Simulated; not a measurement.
Consider the formal hydrolysis of the Si–F bond: `CN[SiH2]F` + H₂O → `CN[SiH2]O` + H–F.

Gas-phase electronic energies from the program, PBE0-D4/def2-TZVP geometries. CBS: MP2 limit from def2 TZ/QZ plus the TZ coupled-cluster correction, frozen cores. This one scheme is used for every species. Functionals use def2-TZVPP. Each species was taken in one conformer, which may not be the lowest.

**Question.** Is it downhill or uphill in electronic energy at CCSD(T)/CBS, and by how much? (Estimate.)

**Answer.** The program gave: Uphill: ΔE = +50.6 kJ/mol.

**Question.** What do these levels give: PBE-D4, r2SCAN-D4, CAM-B3LYP-D4, PBE0, LC-ωPBE, HF/def2-QZVPP? (An estimate is asked.)

**Answer.** Computed: PBE-D4 48.3, r2SCAN-D4 51.7, CAM-B3LYP-D4 52.8, PBE0 49.8, LC-ωPBE 51.6, HF/def2-QZVPP 58.9 kJ/mol.

Largest T1 diagnostic among the species: 0.011.

Leaving LDA and LC-ωPBE aside and taking each functional with its dispersion term where it has one, the values, not all of them listed here, spread over 7.0 kJ/mol, from revPBE-D4 to B97M-V. LDA lies −4.6 kJ/mol from PBE without D4. In def2-TZVPP, CCSD(T) changes the Hartree–Fock value by −8.5 kJ/mol (the triples alone add −1.4 kJ/mol) and MP2 changes it by −10.0 kJ/mol.

Wall times of runs on species here (2 to 11 atoms): CCSD(T)/def2-QZVPP single point (2 runs), 0.75 to 1.4 s each; PBE0-D4/def2-TZVP vibrational analysis (4 runs), 0.8 s to 3.2 min each. They ran on 2 threads of AMD EPYC 7R13 or Arm Neoverse V2 (where recorded). Some hosts were shared with other jobs. The program was a development build.
